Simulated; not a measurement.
Reactions of `CN[SiH](F)S`.

Isolated molecules relaxed with PBE0-D4/def2-TZVP; ΔE leaves out vibrations. CCSD(T)/CBS is the MP2 limit (def2-TZVPP, def2-QZVPP) plus CCSD(T) − MP2 in def2-TZVPP, frozen cores. This one scheme is used for every species. DFT in def2-TZVPP. Triplets are unrestricted, without spin–orbit coupling. def2 core potentials past Kr. For Zr outer-core shells are correlated without core-valence functions, which leaves a few kJ/mol of doubt a bond. Each species was taken in one conformer, which may not be the lowest.

```csv
reaction,CCSD(T)/CBS(def2) (kcal/mol)
`CN[SiH](F)S` + HCl → `CN[SiH](S)Cl` + H–F,8.6
`CN[SiH](F)S` + NH₃ → `N[SiH](F)S` + CH₃NH₂,-0.2
`CN[SiH](F)S` → `N[SiH2]C(F)S`,67.5
`CN[SiH](F)S` + `[OH][Zr]([OH])([OH])[SH]` → `F[SiH](S)S` + `C[NH][Zr]([OH])([OH])[OH]`,12.0
`CN[SiH](F)S` + H₂ → `CN[SiH2]S` + H–F,?
`CN[SiH](F)S` + NH₃ → `CN[SiH](N)S` + H–F,19.4
`CN[SiH](F)S` → `[CH2]` (triplet) + `N[SiH](F)S`,?
```

**Question.** Fill in the missing values. (Best estimate.)

**Answer.** The calculation gave: `CN[SiH](F)S` + H₂ → `CN[SiH2]S` + H–F: +31.9 kcal/mol; `CN[SiH](F)S` → `[CH2]` (triplet) + `N[SiH](F)S`: +93.3 kcal/mol.

Largest T1 diagnostic: 0.017, for `[OH][Zr]([OH])([OH])[SH]`.

Wall-clock times of runs on species here (2 to 13 atoms): CCSD(T)/def2-QZVPP single point (5 runs), 0.15 to 10 s each on 2 threads; PBE0-D4/def2-TZVP vibrational analysis (13 runs), 0.15 s to 2.7 min each on 2 to 8 threads. They ran on various AMD EPYC, Arm Neoverse and Intel Xeon processors (where recorded). Some hosts were shared, and the program was a development build.
